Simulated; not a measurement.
H₂BO₂, charge +1, singlet, at a GFN2-xTB geometry (a state made from the parent by changing its charge); B3LYP5/6-31G**.

The program was given this input:
Input:
```yaml
crystal:
  periodic: [false, false, false]
  atoms:
    - {symbol: O, position_ang: [1.14874976, 0.11439315, -0.40506239]}
    - {symbol: B, position_ang: [0.00000000, 0.00000000, -0.00000000]}
    - {symbol: O, position_ang: [-1.14874976, -0.11439315, 0.40506239]}
    - {symbol: H, position_ang: [2.04754253, 0.12724680, -0.72918209]}
    - {symbol: H, position_ang: [-2.04754253, -0.12724680, 0.72918209]}
basis:
  gaussian:
    orbitals: 6-31G__.json
hamiltonian:
  xc: b3lyp5
total_charge: 1
accuracy: high
```
The basis file holds 6-31G** in the JSON format of the Basis Set Exchange.

What the program printed (banner, timings and long lists left out):

```
Functional definition: B3LYP5
1000 factors; integrals over basis functions are off by at most 3.5e-9 eV
mean field evaluation 1: about -4778.8265 eV, gradient 9.9e1 eV
mean field evaluation 2: about -4761.7227 eV, gradient 1.4e2 eV
mean field evaluation 4: about -4794.5126 eV, gradient 2.3e0 eV
mean field evaluation 8: about -4794.5243 eV, gradient 1.6e-2 eV
mean field evaluation 16: about -4794.5243 eV, gradient 5.7e-8 eV
mean field -4794.52425963 eV, -176.1955166960 hartree, gradient 4.6e-9 eV, S^2 0.000000; 0 other end points of the search recorded, 0 dependent functions left out
reference -4794.52428417 eV, -176.1955175980 hartree; 11, 11 occupied and 44, 44 virtual orbitals, 1000 factors
Total energy: -4794.52428417 eV, -176.1955175980 hartree
```
